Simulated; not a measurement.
Results of a calculation; reference values are marked as such.
All-electron atom: the radon ion Rn+ in [Hg] 6p5.

Level of theory: scalar-relativistic Kohn-Sham, r2SCAN, spin-polarised, spherical densities, finite nucleus; open shells are filled with parallel spins first (spin-orbit coupling, left out, can overturn this in heavy ions); meta-GGA in the generalised Kohn-Sham scheme; Fermi nuclear charge, rms radius 5.6915 fm (a radial shooting solver on a logarithmic mesh with Libxc functionals).

Energy parts (hartree):
part                       energy
total                 -23549.7743
kinetic                26986.9905
electron-nucleus      -59039.2460
Hartree                 8922.2705
exchange-correlation    -419.7893

Orbitals (lengths in bohr, moments of r in powers of bohr):
orbital	occ.	eigenvalue (hartree)	<r^2>	<1/r>
1s up	1	-3626.368	0.0003154	109.2
1s down	1	-3626.366	0.0003154	109.2
2s up	1	-661.8643	0.004752	25.72
2s down	1	-661.8641	0.004752	25.72
2p up	3	-561.3616	0.004120	22.18
2p down	3	-561.3609	0.004120	22.18
3s up	1	-163.0695	0.03043	9.532
3s down	1	-163.0691	0.03043	9.532
3p up	3	-134.5367	0.03194	8.514
3p down	3	-134.5361	0.03194	8.514
3d up	5	-107.0952	0.02653	7.947
3d down	5	-107.0945	0.02653	7.947
4s up	1	-39.42794	0.1434	4.122
4s down	1	-39.42676	0.1434	4.121
4p up	3	-30.04849	0.1650	3.683
4p down	3	-30.04730	0.1650	3.683
4d up	5	-19.67776	0.1830	3.318
4d down	5	-19.67640	0.1830	3.318
4f up	7	-8.39530	0.1964	2.949
4f down	7	-8.39376	0.1964	2.950
5s up	1	-7.88510	0.6648	1.782
5s down	1	-7.88162	0.6652	1.782
5p up	3	-5.15074	0.8539	1.540
5p down	3	-5.14851	0.8537	1.539
5d up	5	-2.08805	1.328	1.222
5d down	5	-2.08374	1.320	1.224
6s up	1	-1.16945	3.857	0.6989
6s down	1	-1.13978	3.838	0.7027
6p up	3	-0.61287	6.147	0.5445
6p down	2	-0.58079	6.225	0.5428

The highest occupied level is 6p down at -15.804 eV. The electron density at the nucleus is 4.092e+06 e/bohr^3 (large components only). Spin moment in Bohr magnetons: 1. Summed over all electrons, <r^2> = 64.68 bohr^2, which gives a Langevin (diamagnetic) susceptibility term of -51.2 x 10^-6 cm^3/mol.

Run time: the run behind this took 0.36 s (wall time) on one thread (processor not recorded).
